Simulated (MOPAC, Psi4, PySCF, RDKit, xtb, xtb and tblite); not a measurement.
Two geometries of SMILES [SiH3]OCCC(C)C (C₅H₁₄OSi), relaxed at GFN2-xTB with one dihedral held; other torsions can differ between them too.

Structure A

```
21

C     -4.4331     1.8937    -0.4324
C     -3.2237     1.1018     0.0600
C     -2.4634     1.8998     1.1165
C     -2.3233     0.7411    -1.1262
C     -1.1749    -0.2045    -0.7653
O     -1.5714    -1.2716     0.0411
Si    -2.4677    -2.5686    -0.3227
H     -4.1135     2.8249    -0.8965
H     -4.9985     1.3218    -1.1649
H     -5.0938     2.1340     0.3973
H     -3.5764     0.1722     0.5166
H     -2.0380     2.8022     0.6808
H     -3.1334     2.1911     1.9224
H     -1.6603     1.3058     1.5434
H     -2.9381     0.2534    -1.8876
H     -1.8978     1.6464    -1.5631
H     -0.7151    -0.5812    -1.6876
H     -0.4065     0.3366    -0.2014
H     -3.8429    -2.2270    -0.7060
H     -2.3946    -3.2590     0.9539
H     -1.8809    -3.3186    -1.4386
```

Structure B

```
21

C     -4.4481     2.0810    -0.3797
C     -3.2496     1.2742     0.1168
C     -2.3893     2.1279     1.0451
C     -2.4325     0.7720    -1.0791
C     -1.3889    -0.3234    -0.7499
O     -1.3493    -0.6914     0.5973
Si    -1.9460    -1.9918     1.3514
H     -4.1148     2.9339    -0.9678
H     -5.0993     1.4696    -1.0009
H     -5.0282     2.4516     0.4622
H     -3.6209     0.4124     0.6780
H     -2.0252     3.0087     0.5188
H     -2.9694     2.4567     1.9047
H     -1.5376     1.5574     1.4024
H     -3.1258     0.3709    -1.8217
H     -1.9236     1.6231    -1.5342
H     -1.5755    -1.2054    -1.3714
H     -0.3847     0.0448    -0.9929
H     -3.4064    -2.0951     1.2404
H     -1.4949    -1.6990     2.7011
H     -1.3836    -3.2259     0.7926
```

Q: Which is lower in energy at the level B3LYP-D3(BJ)/def2-SVP // GFN2-xTB run with Psi4, and by how much?

A: A is lower, by 4.55 kcal/mol (dihedral C2–C4–C5–O6: 45° in A, 0° in B).

E(B) − E(A) in kcal/mol at the other levels, on the same two geometries: GFN2-xTB (xtb and tblite) 3.96; MMFF94 // GFN2-xTB (RDKit) 5.64; B3LYP/def2-SVP // GFN2-xTB (Psi4) 4.47; PBE/def2-SVP // GFN2-xTB (Psi4) 4.52; PBE-D3(BJ)/def2-SVP // GFN2-xTB (Psi4) 4.56; UFF // GFN2-xTB (RDKit) 6.45; PM3, restricted, heats of formation // GFN2-xTB (MOPAC) 3.80; PM7, restricted, heats of formation // GFN2-xTB (MOPAC) 2.90; GFN1-xTB // GFN2-xTB (xtb) 3.05; restricted B3LYP/6-31G*, spherical d, density fitting // GFN2-xTB (PySCF) 4.74; restricted MP2 (frozen core)/6-31G*, spherical d // GFN2-xTB (PySCF) 5.22; restricted LDA (SVWN5)/6-31G*, spherical d, density fitting // GFN2-xTB (PySCF) 4.90; restricted Hartree-Fock/6-31G*, spherical d, density fitting // GFN2-xTB (PySCF) 5.12.
